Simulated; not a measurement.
Gas-phase electronic energies from the program, PBE0-D4/def2-TZVP geometries. CCSD(T)/CBS is the MP2 limit (def2-TZVPP, def2-QZVPP) plus CCSD(T) − MP2 in def2-TZVPP, frozen cores. Functionals use def2-TZVPP. B3LYP here is the variant with VWN-RPA as its local correlation; programs differ in this. HSE06 is defined as in plane-wave codes. One conformer a species, not always the lowest.

Reaction (formal exchange of groups at a C–B bond): `CBC=O` + `Cc1ccno1` → `Cc1cc(C)on1` + `BC=O`

`CBC=O`:

Z-matrix (Å, degrees):
```
C
B 1 1.550
H 1 1.103 2 105.1
H 1 1.091 2 114.7 3 117.0
H 1 1.092 2 113.6 3 -115.0
C 2 1.573 1 121.7 3 -98.2
H 2 1.199 1 121.5 3 82.8
O 6 1.214 2 116.5 1 -86.3
H 6 1.117 2 124.0 1 94.7
```

`Cc1ccno1`:

Z-matrix (Å, degrees):
```
C
C 1 1.478
H 1 1.093 2 110.8
H 1 1.093 2 110.8 3 -119.4
H 1 1.089 2 110.1 3 120.3
C 2 1.357 1 133.7 3 -120.3
O 2 1.338 1 117.0 3 59.7
C 6 1.414 2 103.4 1 180.0
H 6 1.077 2 127.9 1 0.0
N 7 1.376 2 109.8 1 180.0
H 8 1.081 6 129.0 2 -180.0
```

`Cc1cc(C)on1`:

Z-matrix (Å, degrees):
```
C
C 1 1.485
H 1 1.093 2 110.8
H 1 1.092 2 110.8 3 119.4
H 1 1.089 2 110.0 3 -120.3
C 2 1.420 1 128.7 3 -60.0
N 2 1.304 1 120.3 3 120.0
C 6 1.354 2 104.0 1 180.0
H 6 1.077 2 128.3 1 -0.0
O 7 1.378 2 106.1 1 180.0
C 8 1.478 6 133.7 2 -180.0
H 11 1.089 8 110.1 6 -0.2
H 11 1.093 8 110.8 6 -120.5
H 11 1.093 8 110.8 6 120.1
```

`BC=O`:

Cartesian coordinates in Å:
```
B 0.245 0.594 -0.397
C -0.034 -0.688 0.404
O -1.230 -0.500 0.567
H 0.473 1.600 0.201
H 0.071 0.577 -1.576
H 0.476 -1.582 0.802
```

```
         level  ΔE (kcal/mol)  difference from CCSD(T)/CBS
   LDA (SPW92)            5.9                         -2.2
       BLYP-D4            7.5                         -0.6
       PBE0-D4            8.2                          0.1
    r2SCANh-D4            8.1                          0.0
      HSE06-D4            8.2                          0.1
      BHLYP-D4            9.3                          1.2
           PBE            7.6                         -0.5
        r2SCAN            7.9                         -0.2
         B3LYP            9.0                          0.9
         HSE06            8.6                          0.5
       LC-ωPBE            8.6                          0.5
  MP2/def2-SVP            6.7                         -1.4
 CCSD/def2-SVP            7.6                         -0.5
 HF/def2-TZVPP           10.8                          2.7
MP2/def2-QZVPP            7.7                         -0.4
 MP2/CBS(def2)            7.9                         -0.2
   CCSD(T)/CBS            8.1                            0
```

Largest T1 diagnostic among the species: 0.021, so the coupled-cluster value is less sure than usual.

In def2-TZVPP, CCSD(T) changes the Hartree–Fock value by −3.1 kcal/mol (the triples alone add −0.9 kcal/mol) and MP2 changes it by −3.3 kcal/mol. At CCSD(T), def2-SVP lies −1.5 kcal/mol from the extrapolated value and def2-TZVPP −0.4 kcal/mol. From BLYP to BHLYP (50 % exact exchange), in def2-TZVPP and without D4, ΔE moves by +1.4 kcal/mol.

CCSD(T)/CBS has its own doubt, a few kJ/mol and more with outer-core shells, so smaller differences from it don't rank the levels.

Wall-clock times of runs on species here (6 to 14 atoms): BLYP-D4/def2-TZVPP single point (4 runs), 0.9 to 4.6 s each on 2 to 4 threads, plus one NVIDIA H100 GPU for one of the runs; BHLYP-D4/def2-TZVPP single point (4 runs), 1.2 to 7.5 s each on 2 to 4 threads, plus one NVIDIA H100 GPU for one of the runs; r2SCANh-D4/def2-TZVPP single point (4 runs), 1.9 to 11 s each on 2 to 4 threads, plus one NVIDIA H100 GPU for one of the runs; CCSD(T)/def2-SVP single point (4 runs), 0.65 to 11 s each on 2 to 4 threads, plus one NVIDIA H100 GPU for one of the runs; PBE0-D4/def2-TZVP relaxation (4 runs), 17 s to 2.2 min each on 2 to 4 threads, plus one NVIDIA H100 GPU for one of the runs; PBE0-D4/def2-TZVP vibrational analysis (4 runs), 29 s to 5.1 min each on 2 to 4 threads, plus one NVIDIA H100 GPU for one of the runs. They ran on various AMD EPYC, Arm Neoverse and Intel Xeon processors. The hosts and some GPUs were shared, and the program was a development build.
